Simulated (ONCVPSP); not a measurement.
caesium (Cs): ONCV pseudisation with LDA (Perdew-Zunger), fully relativistic reference atom.

- Element: caesium (Cs)
- Generator: ONCVPSP 4.0.1
- Type: optimised norm-conserving Vanderbilt (ONCV)
- Functional: LDA (Perdew-Zunger)
- Relativity: fully relativistic
- Frozen core: [Kr] 4d10
- Valence charge: 9
- Reference configuration: 5s2 5p6 6s1
- Partial waves: 5s+6s: rc 2.50 bohr, ncon 4, nbas 8, qcut 5.5 1/bohr, 2 projectors; 5p: rc 3.00 bohr, ncon 4, nbas 9, qcut 3.8 1/bohr, 3 projectors, debl 3 Ha; d scattering state at 0.06 Ha: rc 2.50 bohr, ncon 3, nbas 7, qcut 4.4 1/bohr, local
- Local potential: the d channel
- Core correction: none

Open shells are filled in proportion to 2j + 1.

In the d channel the program set the typed energies aside and used 0.050 Ha (j = l + 1/2; the other j can differ).

All-electron outer shells of the reference configuration (LDA (Perdew-Zunger), scalar-relativistic, ld1.x):

```json
{"shell": "5s", "level (eV)": "-26.90", "outermost node (bohr)": "0.82", "outermost maximum (bohr)": "1.54"}
{"shell": "5p", "level (eV)": "-13.61", "outermost node (bohr)": "0.89", "outermost maximum (bohr)": "1.76"}
{"shell": "6s", "level (eV)": "-2.23", "outermost node (bohr)": "2.10", "outermost maximum (bohr)": "4.68"}
```

(1) Estimate the cutoffs (Ha) at which the residual kinetic energy of the hardest occupied pseudo-wave falls to 1 and 0.1 mHa per electron.

(2) What does a ghost test show?

(3) Which valence shell sets the plane-wave cutoff?

(4) Tests: 5s2 5p6 6s0; 5s2 5p6 6s0.5; 5s2 5p6 6s0 6p1; 5s1 5p6 6s1. Which has the largest error in its energy relative to the reference configuration, and how large is it?

Results:

(1) 9.2 Ha and 11 Ha. The cutoffs count occupied waves only; projector 3 of the p channel, the hardest unoccupied one, needs 37 Ha at the loose tolerance.

(2) No bound ghost flagged; GHOST(+) flagged for s at 241.9 eV.

(3) 5s: 9 Ha for 1 mHa per electron, against 8 Ha for 6s.

(4) 5s1 5p6 6s1, with +23 meV (all-electron minus pseudo) on +31.85 eV.

The ONCVPSP run behind this took 9.4 s of wall time on one thread (processor not recorded).
